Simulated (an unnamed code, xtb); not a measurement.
One start relaxed at several levels (xtb for GFN2-xTB, else the unnamed code in def2-TZVP with def2 ECPs; the unnamed code runs unrestricted): Sb5, start arrangement: square pyramid.

```xyz
5

Sb    -0.2235     1.1755    -1.5834
Sb    -1.9685     0.0792     0.2402
Sb    -0.0181    -1.6875     1.0445
Sb     1.7269    -0.5912    -0.7791
Sb     0.4830     1.0238     1.0777
```
Charge 0, spin multiplicity 2.

Bonds are judged by distance (1.2 times the sum of covalent radii, 1.32 for bridging hydrogen, 1.5 where pieces are held stiffly; atoms across a flat four-ring of two O, N, S or halogen bridges, and doubly bridged s-block atoms, are not joined).

The multiplicity alone is fixed; the levels may sit in different spatial states.

```
level                first stationary point  lowering from it (kcal/mol)                                                                                                                    final structure  point group  Sb–Sb bonds (Å)  lowest mode (cm⁻¹)  rough cost (core-s, shared machine)
-------------------  ----------------------  ---------------------------  ---------------------------------------------------------------------------------------------------------------------------------  -----------  ---------------  ------------------  -----------------------------------
GFN2-xTB                            minimum                          0.0  network as at the start; three-dimensional, 8 bonds (4 Sb with 3 neighbours, 1 Sb with 4 neighbours) [Sb]12[Sb]3[Sb]4[Sb]1[Sb]234          C4v   2.832 to 2.834                  56                                    -
B3LYP (VWN5)-D3(BJ)                 minimum                          0.0  network as at the start; three-dimensional, 8 bonds (4 Sb with 3 neighbours, 1 Sb with 4 neighbours) [Sb]12[Sb]3[Sb]4[Sb]1[Sb]234          C4v   2.886 to 2.947                  46                                 1000
```

Spin–orbit coupling is left out, which matters for heavy atoms. The multiplicity was held at 2; other spin states were not compared, and one may lie lower.
GFN2-xTB: This xTB method has no spin polarisation; the multiplicity only sets the occupations.
B3LYP (VWN5)-D3(BJ): At the end point <S²> = 0.77.
